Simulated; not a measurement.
Computed with an electronic-structure code on PBE0-D4/def2-TZVP structures; ΔE is electronic, products minus reactants. CCSD(T)/CBS is the MP2 limit (def2-TZVPP, def2-QZVPP) plus CCSD(T) − MP2 in def2-TZVPP, frozen cores. DFT in def2-TZVPP. B3LYP here is the variant with VWN-RPA as its local correlation; programs differ in this. For Ge outer-core shells are correlated without core-valence functions, which leaves a few kJ/mol of doubt a bond. Scalar relativity is left out up to krypton. Each species was taken in one conformer, which may not be the lowest.

Consider the substitution at a C–Si bond: `C#C[SiH](OC)OC` + `[OH][GeH2][SiH3]` → `C#C[O][GeH2][SiH3]` + `CO[SiH2]OC`.

`C#C[SiH](OC)OC`:

Cartesian coordinates in Å:
```
C -2.218 -0.049 -1.574
C -1.219 -0.392 -0.989
Si 0.289 -0.924 -0.092
O 0.297 -0.185 1.362
C -0.799 -0.067 2.240
O 1.627 -0.499 -0.904
C 1.945 0.826 -1.275
H -3.098 0.250 -2.096
H 0.313 -2.395 0.019
H -0.531 0.643 3.024
H -1.036 -1.028 2.708
H -1.690 0.300 1.720
H 2.143 1.443 -0.394
H 2.843 0.796 -1.894
H 1.135 1.282 -1.853
```

`[OH][GeH2][SiH3]`:

Cartesian coordinates in Å:
```
O -1.142 1.304 -1.243
Ge -1.033 0.039 0.020
Si 1.242 -0.638 0.300
H -0.695 2.115 -0.989
H -1.621 0.588 1.340
H -1.930 -1.085 -0.517
H 1.346 -1.651 1.385
H 2.065 0.545 0.669
H 1.768 -1.217 -0.963
```

`C#C[O][GeH2][SiH3]`:

Cartesian coordinates in Å:
```
C -2.402 -0.003 -0.714
C -1.435 -0.685 -0.932
O -0.398 -1.406 -1.159
Ge 1.165 -0.920 -0.313
Si 0.700 1.044 0.959
H -3.277 0.574 -0.547
H 1.540 -2.166 0.504
H 2.160 -0.741 -1.471
H 0.268 2.143 0.065
H -0.312 0.752 2.000
H 1.989 1.410 1.609
```

`CO[SiH2]OC`:

```xyz
13

C    -0.246    1.884    0.978
O    -0.117    0.516    1.292
Si   -0.846   -0.678    0.443
O    -0.280   -0.834   -1.084
C     1.030   -1.256   -1.389
H    -1.289    2.156    0.775
H     0.104    2.468    1.830
H     0.356    2.148    0.102
H    -0.570   -1.907    1.225
H    -2.289   -0.385    0.273
H     1.068   -1.529   -2.445
H     1.323   -2.129   -0.793
H     1.755   -0.455   -1.208
```

```
             level  ΔE (kJ/mol)  difference from CCSD(T)/CBS
            PBE-D4         98.5                        -24.2
         r2SCAN-D4        108.7                        -14.0
           PBE0-D4        102.9                        -19.8
          B3LYP-D4        104.8                        -17.9
           ωB97X-V        106.2                        -16.5
           ωB97M-V        110.9                        -11.8
            B2PLYP        113.1                         -9.6
               PBE         98.9                        -23.8
            r2SCAN        108.6                        -14.1
              PBE0        103.3                        -19.4
             B3LYP        105.7                        -17.0
     HF/def2-TZVPP        114.1                         -8.6
    MP2/def2-TZVPP        122.5                         -0.2
SCS-MP2/def2-TZVPP        121.0                         -1.7
   CCSD/def2-TZVPP        119.7                         -3.0
CCSD(T)/def2-TZVPP        119.2                         -3.5
     HF/def2-QZVPP        114.6                         -8.1
    MP2/def2-QZVPP        124.7                          2.0
SCS-MP2/def2-QZVPP        123.5                          0.8
      HF/CBS(def2)        114.7                         -8.0
     MP2/CBS(def2)        126.0                          3.3
    CCSD/CBS(def2)        123.3                          0.6
       CCSD(T)/CBS        122.7                            0
```

Largest T1 diagnostic among the species: 0.013.

In def2-TZVPP, CCSD(T) changes the Hartree–Fock value by +5.0 kJ/mol (the triples alone add −0.6 kJ/mol) and MP2 changes it by +8.4 kJ/mol. From PBE to PBE0 (25 % exact exchange), in def2-TZVPP and without D4, ΔE moves by +4.3 kJ/mol.

CCSD(T)/CBS has its own doubt, a few kJ/mol and more with outer-core shells, so smaller differences from it don't rank the levels.

Wall times of runs on species here (9 to 15 atoms): PBE-D4/def2-TZVPP single point (4 runs), 1.7 to 3.2 s each on 2 to 4 threads, plus one NVIDIA H100 GPU for one of the runs; r2SCAN-D4/def2-TZVPP single point (4 runs), 3 to 7 s each on 2 to 4 threads, plus one NVIDIA H100 GPU for one of the runs; wB97X-V/def2-TZVPP single point (4 runs), 4.7 to 12 s each on 2 to 4 threads, plus one NVIDIA H100 GPU for one of the runs; wB97M-V/def2-TZVPP single point (4 runs), 4.5 to 16 s each on 2 to 4 threads, plus one NVIDIA H100 GPU for one of the runs; PBE0-D4/def2-TZVP relaxation (4 runs), 18 to 53 s each on 2 to 4 threads, plus one NVIDIA H100 GPU for one of the runs; PBE0-D4/def2-TZVP vibrational analysis (3 runs), 64 s to 4 min each on 2 to 4 threads. They ran on various AMD EPYC, Arm Neoverse and Intel Xeon processors (where recorded). Some hosts and some GPUs were shared, so the times are rough. The program was a development build.
